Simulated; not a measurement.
One change: `[OH][GeH2][C]1=CN1` becomes `CC1=CN1`.

PBE0-D4/def2-TZVP geometries, multiplicity 1. Each molecule was computed in one conformer, which needn't be the lowest.

Scalar relativity is left out up to krypton.

```csv
property,`[OH][GeH2][C]1=CN1`
HOMO energy (PBE0/def2-TZVPP) / eV,-6.20
LUMO energy (B3LYP/def2-TZVPP) / eV,-1.14
HOMO–LUMO gap (PBE/def2-TZVPP) / eV,3.07
HOMO–LUMO gap (ωB97M-V/def2-TZVPP) / eV,9.59
size of the dipole moment (B3LYP/def2-TZVPP) / D,0.77
HOMO energy (ωB97M-V/def2-TZVPP) / eV,-8.49
```

**Question.** Give the same properties after the change, and the shifts. (Estimate.)

**Answer.** The program gave:
```csv
property,`CC1=CN1`,shift
HOMO energy (PBE0/def2-TZVPP) / eV,-5.75,0.45
LUMO energy (B3LYP/def2-TZVPP) / eV,-0.01,1.13
HOMO–LUMO gap (PBE/def2-TZVPP) / eV,3.68,0.61
HOMO–LUMO gap (ωB97M-V/def2-TZVPP) / eV,10.46,0.87
size of the dipole moment (B3LYP/def2-TZVPP) / D,2.20,1.43
HOMO energy (ωB97M-V/def2-TZVPP) / eV,-8.06,0.43
```

With PBE0 the HOMO rises by 0.45 eV and the LUMO rises by 1.17 eV, so the gap widens by about 0.72 eV. PBE moves the HOMO by 0.45 eV and ωB97M-V by 0.43 eV. Dipoles are sizes alone; their direction can turn.

B3LYP here is the variant with VWN-RPA as its local correlation; programs differ in this.

Positive LUMOs are unbound, so they and the gaps depend on the basis.

Wall-clock times of runs on species here (9 to 10 atoms): PBE0-D4/def2-TZVPP single point (2 runs), 3.1 to 11 s each on 2 to 4 threads; PBE0-D4/def2-TZVP vibrational analysis, 4.6 min on 2 threads. They ran on Arm Neoverse V1 or Intel Xeon at 2.5 GHz. The hosts were shared, and the program was a development build.
